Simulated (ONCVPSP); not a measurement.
## Logarithmic derivatives: Pa, ONCV

- Element: Pa
- Generator: ONCVPSP 4.0.1
- Type: optimised norm-conserving Vanderbilt (ONCV)
- Functional: PBEsol
- Relativity: scalar-relativistic
- Frozen core: [Xe] 4f14 5d10
- Valence charge: 13
- Reference configuration: 5f2 6s2 6p6 6d1 7s1 (charge +1)
- Partial waves: 6s+7s: rc 2.80 bohr, ncon 4, nbas 7, qcut 5.4 1/bohr, 3 projectors, debl 3.8 Ha; 6p: rc 2.45 bohr, ncon 4, nbas 7, qcut 6.3 1/bohr, 2 projectors, debl 3.5 Ha; 6d: rc 4.00 bohr, ncon 4, nbas 9, qcut 3.1 1/bohr, 3 projectors, debl 3.6 Ha; 5f: rc 1.55 bohr, ncon 3, nbas 7, qcut 11.6 1/bohr, 2 projectors, debl 0.5 Ha
- Local potential: polynomial inside 1.55 bohr (lpopt 5, dvloc0 0 Ha)
- Core correction: polynomial model core, fcfact 0.4

The phase is arctan(r·R′/R) of the radial function R(r), unwrapped; energies in Ha, scanned from -3 to 5 Ha. A pole is an energy at which the radial function vanishes at the test radius. The pseudo phase is shifted by a multiple of π to meet the all-electron one at the reference energy, and phase errors are pseudo minus all-electron; the curves can meet again beyond the range given. Levels narrower than the energy grid can be missing from the lists of poles.

```tsv
channel	radius (bohr)	reference energy (Ha)	poles, all-electron	poles, pseudo	unbroken range about the reference energy with phases within 0.05 rad	phase error 1 Ha above the reference energy (rad)
s	2.84	-0.34	-1.84, 1.50	-1.84, 1.50	below 1.9	-0.000
p	2.49	-1.04	-0.58, 4.09	-0.58, 3.94, 4.51	below 4.2	-0.001
d	4.06	-0.29	-0.15, 1.29, 3.59	-0.11, 3.12, 3.58	-0.3 to -0.1	+2.602
f	1.57	-0.31	1.08	1.08	the whole range	-0.000
```

Note: no bound ghost flagged; GHOST(+) flagged for s at 51.8 eV, d at 85.5 eV, p at 115.4 eV, d at 197.1 eV.

Phases in the s channel:

```csv
E (Ha),all-electron,pseudo
-2.98,1.354,1.354
-2.54,1.303,1.303
-2.10,1.033,1.033
-1.66,-1.734,-1.734
-1.22,-1.889,-1.889
-0.78,-2.119,-2.119
-0.34,-2.973,-2.973
0.10,-4.195,-4.195
0.54,-4.510,-4.510
0.98,-4.630,-4.630
1.42,-4.701,-4.701
1.86,-4.758,-4.762
2.30,-4.821,-4.821
2.74,-4.920,-4.920
3.18,-5.196,-5.196
3.62,-6.769,-6.768
4.06,-7.537,-7.537
4.50,-7.691,-7.691
4.94,-7.758,-7.758
```

The ONCVPSP run behind this took 6.2 s on one thread (processor not recorded).
